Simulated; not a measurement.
The numbers below are computed, except where a source is named.
All-electron atom: Se+ in [Ar] 3d10 4s2 4p3 (the NIST ground configuration). Code: a radial shooting solver on a logarithmic mesh with Libxc functionals. Model: scalar-relativistic Kohn-Sham, r2SCAN, spin-unpolarised, spherical densities, finite nucleus; meta-GGA in the generalised Kohn-Sham scheme; Fermi nuclear charge, rms radius 4.14 fm.

Unscreened Slater integrals over Kohn-Sham orbitals (eV).

\begin{tabular}{lr}
integral & value \\ \hline
F0(4p,4p) & 11.661 \\
F2(4p,4p) & 6.1023 \\
F0(4p,4s) & 12.643 \\
G1(4p,4s) & 8.3543 \\
F0(4p,3d) & 15.210 \\
F2(4p,3d) & 3.0179 \\
G1(4p,3d) & 1.0286 \\
G3(4p,3d) & 0.92576 \\
F0(4p,3p) & 15.287 \\
F2(4p,3p) & 2.7921 \\
G0(4p,3p) & 0.66944 \\
G2(4p,3p) & 0.77161 \\
F0(4s,4s) & 13.963 \\
F0(4s,3d) & 17.836 \\
G2(4s,3d) & 1.5434 \\
F0(4s,3p) & 17.954 \\
G1(4s,3p) & 1.1320 \\
F0(3d,3d) & 39.796 \\
F2(3d,3d) & 18.910 \\
F4(3d,3d) & 11.867 \\
F0(3d,3p) & 40.564 \\
F2(3d,3p) & 19.436 \\
G1(3d,3p) & 23.609 \\
G3(3d,3p) & 14.583 \\
F0(3p,3p) & 41.733 \\
F2(3p,3p) & 20.932 \\
\end{tabular}

Derived for the open shells (J is the average intra-shell exchange parameter used in DFT+U). 4p: J = F2/5 = 1.220 eV.

Time and hardware: the calculation behind this needed 0.17 s of wall time on one thread (processor not recorded).
